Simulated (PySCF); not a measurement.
GeH₃, SMILES [GeH3-], charge -1. Heavy atoms are numbered as in [GeH3-:1]. Hydrogens are named by the atom that carries them.

The structure is a stationary point at r2SCAN-D4/def2-TZVPD.

Method: PySCF with PBE0/def2-TZVPD.

Mulliken values depend strongly on the basis, most of all with diffuse functions as here. ESP charges are fitted to the potential on shells at 1.4 to 2.0 van der Waals radii. Atomic charges (e), one atom of each kind:

```csv
atom,ESP fit,IAO,meta-Löwdin,Mulliken
Ge1 (GeH3),-0.75,-0.54,-0.58,-1.01
H on Ge1,-0.08,-0.15,-0.14,0.00
```
